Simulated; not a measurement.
All-electron atom: neutral cobalt in [Ne] 3s2 3p5.5 3d7 4s2 5s0.5 (fractional occupations, a model configuration). Calculated with a radial shooting solver on a logarithmic mesh with Libxc functionals: scalar-relativistic Kohn-Sham, BLYP, spin-polarised, spherical densities, finite nucleus; open shells are filled with parallel spins first; Fermi nuclear charge, rms radius 3.7875 fm.

Normalised radial functions P(r) = r R(r), r in bohr:

```
   r/bohr * 3d up, o 4s up, + 5s up (the largest magnitude, 0.988, reaches the edge; | marks zero, & curves that meet)
  0.00468                             &o
 0.005449                             &o
 0.006394                             &o
 0.007444                             & o
 0.008666                             & o
  0.01009                             *+o
  0.01174                             *+o
  0.01367                             *+o
  0.01604                             *+ o
  0.01868                             *+ o
  0.02174                             *+ o
  0.02531                             *+ o
  0.02947                             *+ o
  0.03458                             *+ o
  0.04026                             *+ o
  0.04687                             *+o
  0.05456                             +*o
  0.06352                             +&
  0.07454                             &*
  0.08678                            o+ *
    0.101                           o+| *
   0.1176                         o  +|  *
   0.1369                        o   +|    *
   0.1607                        o   +|     *
    0.187                        o   +|       *
   0.2178                         o  +|          *
   0.2535                          o +|            *
   0.2951                            o+               *
   0.3436                             |+o                *
   0.4032                             |+   o                *
   0.4694                             | +    o                 *
   0.5464                             | +     o                 *
   0.6361                             | +     o                  *
   0.7405                             | +   o                    *
    0.869                             |+ o                     *
    1.012                           o+|                      *
    1.178                      o    + |                   *
    1.371                 o        +  |                *
    1.596              o          +   |             *
    1.873           o             +   |         *
    2.181          o              +   |       *
    2.539           o              +  |    *
    2.955             o              +|  *
     3.44                o            |+*
    4.037                    o        |* +
      4.7                       o     |*   +
    5.472                         o   *      +
     6.37                           o *        +
    7.416                            o*         +
    8.633                             &         +
    10.13                             &        +
    11.79                             &      +
    13.73                             &    +
    15.98                             &  +
    18.61                             & +
    21.84                             &+
    25.42                             &
     29.6                             &
```

3d up: eigenvalue -15.107 eV, 0 radial nodes, <r> = 0.991 bohr, 90 % of the charge inside 1.71 bohr. 4s up: eigenvalue -8.339 eV, 3 radial nodes at r = 0.0728, 0.305, 0.948 bohr, <r> = 2.63 bohr, 90 % of the charge inside 3.98 bohr. 5s up: eigenvalue -1.013 eV, 4 radial nodes at r = 0.0728, 0.304, 0.935, 3.28 bohr, <r> = 9.12 bohr, 90 % of the charge inside 13.4 bohr.

The calculation behind this needed 0.32 s (wall time) on one thread (processor not recorded).
